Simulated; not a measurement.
Results of a calculation; reference values are marked as such.
Species: No+. Configuration: [Rn] 5f14 7s1 (the NIST ground configuration).

Level of theory: scalar-relativistic Kohn-Sham, LB94 model potential, spin-polarised, spherical densities, finite nucleus; open shells are filled with parallel spins first (spin-orbit coupling, left out, can overturn this in heavy ions); Fermi nuclear charge, rms radius 5.9 fm (estimated from 0.836 A^(1/3) + 0.57 fm) (a radial shooting solver on a logarithmic mesh with Libxc functionals).

Energy parts (Ry):
part                    energy
kinetic             90542.1603
electron-nucleus  -189310.0707
Hartree             26825.8222
(The LB94 potential has no energy functional, so no total or exchange-correlation energy is given.)

Orbitals (lengths in bohr, moments of r in powers of bohr; r(max) is where P^2 peaks):
1s up: occ. 1; eigenvalue (Ry) -11054.06; <r^4> 1.099e-07; r(max) 0.006625; <1/r> 150.0; <r> 0.01160
1s down: occ. 1; eigenvalue (Ry) -11054.06; <r^4> 1.099e-07; r(max) 0.006625; <1/r> 150.0; <r> 0.01160
2s up: occ. 1; eigenvalue (Ry) -2156.151; <r^4> 0.00001422; r(max) 0.04079; <1/r> 35.44; <r> 0.04862
2s down: occ. 1; eigenvalue (Ry) -2156.150; <r^4> 0.00001422; r(max) 0.04079; <1/r> 35.44; <r> 0.04862
2p up: occ. 3; eigenvalue (Ry) -1716.785; <r^4> 0.00001463; r(max) 0.03609; <1/r> 27.67; <r> 0.04684
2p down: occ. 3; eigenvalue (Ry) -1716.784; <r^4> 0.00001463; r(max) 0.03609; <1/r> 27.67; <r> 0.04684
3s up: occ. 1; eigenvalue (Ry) -562.6821; <r^4> 0.0005004; r(max) 0.1165; <1/r> 12.89; <r> 0.1259
3s down: occ. 1; eigenvalue (Ry) -562.6814; <r^4> 0.0005004; r(max) 0.1165; <1/r> 12.89; <r> 0.1259
3p up: occ. 3; eigenvalue (Ry) -443.5694; <r^4> 0.0006536; r(max) 0.1220; <1/r> 10.76; <r> 0.1326
3p down: occ. 3; eigenvalue (Ry) -443.5687; <r^4> 0.0006536; r(max) 0.1220; <1/r> 10.76; <r> 0.1326
3d up: occ. 5; eigenvalue (Ry) -356.2574; <r^4> 0.0005136; r(max) 0.1003; <1/r> 9.849; <r> 0.1214
3d down: occ. 5; eigenvalue (Ry) -356.2568; <r^4> 0.0005136; r(max) 0.1003; <1/r> 9.849; <r> 0.1214
4s up: occ. 1; eigenvalue (Ry) -152.2067; <r^4> 0.009667; r(max) 0.2585; <1/r> 5.644; <r> 0.2703
4s down: occ. 1; eigenvalue (Ry) -152.2057; <r^4> 0.009667; r(max) 0.2585; <1/r> 5.644; <r> 0.2703
4p up: occ. 3; eigenvalue (Ry) -113.6098; <r^4> 0.01424; r(max) 0.2817; <1/r> 4.808; <r> 0.2959
4p down: occ. 3; eigenvalue (Ry) -113.6091; <r^4> 0.01424; r(max) 0.2817; <1/r> 4.808; <r> 0.2959
4d up: occ. 5; eigenvalue (Ry) -80.37792; <r^4> 0.01737; r(max) 0.2842; <1/r> 4.338; <r> 0.3054
4d down: occ. 5; eigenvalue (Ry) -80.37730; <r^4> 0.01737; r(max) 0.2842; <1/r> 4.338; <r> 0.3054
4f up: occ. 7; eigenvalue (Ry) -47.17807; <r^4> 0.01713; r(max) 0.2420; <1/r> 4.004; <r> 0.2939
4f down: occ. 7; eigenvalue (Ry) -47.17730; <r^4> 0.01713; r(max) 0.2420; <1/r> 4.004; <r> 0.2939
5s up: occ. 1; eigenvalue (Ry) -35.83789; <r^4> 0.1526; r(max) 0.5216; <1/r> 2.647; <r> 0.5435
5s down: occ. 1; eigenvalue (Ry) -35.83652; <r^4> 0.1526; r(max) 0.5216; <1/r> 2.647; <r> 0.5435
5p up: occ. 3; eigenvalue (Ry) -23.26925; <r^4> 0.2655; r(max) 0.5874; <1/r> 2.223; <r> 0.6203
5p down: occ. 3; eigenvalue (Ry) -23.26802; <r^4> 0.2655; r(max) 0.5874; <1/r> 2.223; <r> 0.6203
5d up: occ. 5; eigenvalue (Ry) -11.80034; <r^4> 0.5089; r(max) 0.6543; <1/r> 1.866; <r> 0.7158
5d down: occ. 5; eigenvalue (Ry) -11.79899; <r^4> 0.5089; r(max) 0.6543; <1/r> 1.866; <r> 0.7157
5f up: occ. 7; eigenvalue (Ry) -1.45609; <r^4> 3.999; r(max) 0.7848; <1/r> 1.291; <r> 1.040
5f down: occ. 7; eigenvalue (Ry) -1.45900; <r^4> 4.258; r(max) 0.7849; <1/r> 1.286; <r> 1.048
6s up: occ. 1; eigenvalue (Ry) -5.75407; <r^4> 3.739; r(max) 1.090; <1/r> 1.114; <r> 1.198
6s down: occ. 1; eigenvalue (Ry) -5.75436; <r^4> 3.777; r(max) 1.091; <1/r> 1.113; <r> 1.200
6p up: occ. 3; eigenvalue (Ry) -2.89755; <r^4> 11.04; r(max) 1.346; <1/r> 0.8380; <r> 1.544
6p down: occ. 3; eigenvalue (Ry) -2.91405; <r^4> 11.46; r(max) 1.350; <1/r> 0.8322; <r> 1.555
6d up: occ. 0; eigenvalue (Ry) -0.82879; <r^4> 129.2; r(max) 2.065; <1/r> 0.4746; <r> 2.679
6d down: occ. 0; eigenvalue (Ry) -0.89095; <r^4> 123.2; r(max) 2.117; <1/r> 0.4690; <r> 2.686
6f up: occ. 0; eigenvalue (Ry) -0.25726; <r^4> 8323; r(max) 7.022; <1/r> 0.1436; <r> 8.088
6f down: occ. 0; eigenvalue (Ry) -0.26243; <r^4> 5853; r(max) 6.242; <1/r> 0.1616; <r> 7.319
7s up: occ. 1; eigenvalue (Ry) -1.07058; <r^4> 194.0; r(max) 2.782; <1/r> 0.3933; <r> 3.188
7s down: occ. 0; eigenvalue (Ry) -1.14682; <r^4> 179.1; r(max) 2.790; <1/r> 0.3967; <r> 3.149
7p up: occ. 0; eigenvalue (Ry) -0.65810; <r^4> 727.1; r(max) 3.944; <1/r> 0.2779; <r> 4.453
7p down: occ. 0; eigenvalue (Ry) -0.70935; <r^4> 594.5; r(max) 3.815; <1/r> 0.2930; <r> 4.253

The highest occupied level is 7s up at -14.566 eV. The configuration is held as typed, so some empty levels lie below it. The density falls to 0.001 e/bohr^3 at r = 4.17 bohr. The spin density at the nucleus is 498.5 e/bohr^3 (1s 2.2, 2s 0.7, 3s 0.1, 4s 0.7, 5s -0.1, 6s 10.4, 7s 484.6). The electron density at the nucleus is 1.64e+07 e/bohr^3 (large components only).

The calculation behind this took 20 s of wall time on one thread (processor not recorded).
